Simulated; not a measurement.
Pt(S2CMe)2 (C4H6PtS4). The state is a triplet with charge 0. Geometry PBE0-D4/def2-SVP.

```xyz
15

Pt    0.101    0.014   -0.058
S     1.051    1.488    1.394
C     1.943    0.152    2.109
C     2.641    0.189    3.414
S     1.369   -1.300    1.302
H     3.380   -0.625    3.477
H     3.180    1.142    3.535
H     1.953    0.083    4.276
S    -0.955   -1.478   -1.576
C    -1.719   -0.122   -2.235
C    -2.715   -0.199   -3.335
S    -1.274    1.325   -1.484
H    -2.733    0.735   -3.914
H    -2.499   -1.048   -3.999
H    -3.721   -0.353   -2.907
```

In the def2 sets Pt takes a core potential; there is no spin–orbit coupling. B3LYP takes the VWN-RPA correlation. At PBE0-D4/def2-TZVP a singlet of charge 0 lies 1.82 eV below the triplet, each at its own geometry.

Task: Estimate the α-spin orbital energies around the gap (eV) with PBE-D4/def2-TZVP, r2SCAN-D4/def2-TZVP, B3LYP-D4/def2-TZVP, PBE0-D4/def2-TZVP, BHLYP-D4/def2-TZVP.

Result: 
| orbital | PBE-D4/def2-TZVP | r2SCAN-D4/def2-TZVP | B3LYP-D4/def2-TZVP | PBE0-D4/def2-TZVP | BHLYP-D4/def2-TZVP |
| --- | --- | --- | --- | --- | --- |
| HOMO−5 | -6.60 | -6.92 | -7.67 | -7.92 | -9.09 |
| HOMO−4 | -6.52 | -6.86 | -7.60 | -7.89 | -9.03 |
| HOMO−3 | -6.52 | -6.82 | -7.43 | -7.74 | -8.90 |
| HOMO−2 | -6.39 | -6.63 | -7.19 | -7.42 | -8.32 |
| HOMO−1 | -5.71 | -6.00 | -6.65 | -6.90 | -7.82 |
| HOMO | -3.78 | -4.04 | -4.52 | -4.79 | -5.90 |
| LUMO | -3.10 | -3.18 | -2.66 | -2.51 | -1.50 |
| LUMO+1 | -2.58 | -2.54 | -1.97 | -1.79 | -0.72 |
| LUMO+2 | -1.12 | -0.93 | -0.36 | -0.16 | 0.89 |
| LUMO+3 | -0.05 | 0.18 | 0.62 | 0.87 | 1.61 |
| LUMO+4 | 0.04 | 0.40 | 0.79 | 1.02 | 1.87 |
| LUMO+5 | 0.37 | 0.69 | 0.90 | 1.16 | 1.93 |
| β HOMO | -6.12 | -6.28 | -6.83 | -7.02 | -7.78 |
| β LUMO | -5.16 | -5.17 | -4.62 | -4.46 | -3.61 |

Wall time of the runs with 15 atoms in the input: PBE-D4/def2-TZVP single point, 13 s; r2SCAN-D4/def2-TZVP single point, 27 s; B3LYP-D4/def2-TZVP single point, 42 s; PBE0-D4/def2-TZVP single point, 48 s; BHLYP-D4/def2-TZVP single point, 51 s. They ran on 4 threads of Intel Xeon Platinum 8175M. Launch command: `dft run in.yaml --threads 4 --pin off --events-out ev --progress --plain --max-ram 8704MiB`. Each time covers all that its run computed. The hosts were shared, so the times are rough. The program was a development build.
